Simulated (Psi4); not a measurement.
C$_{2}$H$_{6}$AlCl, charge -1, doublet, at a GFN2-xTB geometry (such geometries of metal compounds can be far from the true shape) (a state made from the parent by changing its charge; the spin is typed, not shown lowest) (a gas-phase anion, which may not be bound at this level).

Input for Psi4:
```
memory 2 GB

molecule mol {
-1 2
Al    0.366959    0.428655    0.481648
C     1.956928   -0.657010   -0.326562
H     1.699182   -1.637459   -0.752958
H     2.724868   -0.854347    0.434322
H     2.469039   -0.109001   -1.130628
C    -0.552054   -0.901724    1.802776
H    -0.819631   -1.883132    1.384723
H    -1.482855   -0.494449    2.223290
H     0.096864   -1.110670    2.664672
Cl   -1.052187    0.580526   -1.173067
}

set {
  basis sto-3g
  reference uks
}

energy('dsd-pbep86')
print_variables()
```

Q: Predict the SCF-reference <S^2> from Psi4 with DSD-PBEP86/STO-3G.

A: 0.751

Q: Give the number of basis functions at the level DSD-PBEP86/STO-3G.

A: 34

Q: Estimate the total energy that DSD-PBEP86/STO-3G returns for this input.

A: -772.6332 Eh

Q: What nuclear repulsion energy does DSD-PBEP86/STO-3G give?

A: 185.7490 Eh

A gas-phase anion may not be bound at this level; its values then depend on the basis.

These values belong to the state on which the SCF converged, which isn't shown to be the lowest.
